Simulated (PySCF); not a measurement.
Isomers of C4H14BN, from PBE0-D3(BJ)/def2-SVP geometry optimisation, gas phase in PySCF 2.14.0. One conformer each, no zero-point energy, no frequencies.

Problem. Which isomer lies lowest at this level?
A. `[BH3-:1][N@H+:2]([CH3:3])[CH2:4][CH2:5][CH3:6]` with B1–N2–C4–C5 -169°, N2–C4–C5–C6 175°: A = 6727, B = 1746, C = 1505 MHz, dipole 5.68 D
B. `[CH3:1][CH2:2][B@@H-:3]([CH3:4])[NH2+:5][CH3:6]` with C1–C2–B3–C4 -179°, C2–B3–N5–C6 172°: A = 4165, B = 2216, C = 1582 MHz, dipole 4.71 D
C. `[BH3-:1][N@H+:2]([CH3:3])[CH:4]([CH3:5])[CH3:6]` with B1–N2–C4–C5 73°: A = 4307, B = 2572, C = 2303 MHz, dipole 5.44 D
D. B(NMe2Et)H3, `[H]B([H])([H])<-N(C)(C)CC`: A = 4392, B = 2635, C = 2576 MHz, dipole 5.01 D

Solution. B. That is `CC[B@@H-](C)[NH2+]C`, 13.5 kcal/mol below the next.

| SMILES | mapped SMILES | E (Eh) | relative (kcal/mol) | relative (kJ/mol) | dipole (D) |
| --- | --- | --- | --- | --- | --- |
| CC[B@@H-](C)[NH2+]C | [CH3:1][CH2:2][B@@H-:3]([CH3:4])[NH2+:5][CH3:6] | -240.01458 | 0.0 | 0.0 | 4.71 |
| [BH3-][N@H+](C)C(C)C | [BH3-:1][N@H+:2]([CH3:3])[CH:4]([CH3:5])[CH3:6] | -239.99311 | 13.5 | 56.4 | 5.44 |
| [BH3-][N@H+](C)CCC | [BH3-:1][N@H+:2]([CH3:3])[CH2:4][CH2:5][CH3:6] | -239.99123 | 14.7 | 61.3 | 5.68 |
| [H]B([H])([H])<-N(C)(C)CC | – | -239.98243 | 20.2 | 84.4 | 5.01 |

Time and hardware: 4 timed runs behind this (PBE0-D3(BJ)/def2-SVP geometry optimisation; inputs of 20 atoms) took 49 s to 4.6 min of wall time each, on one thread of various AMD EPYC and Arm Neoverse processors. The hosts were shared with other jobs, which can slow a run.
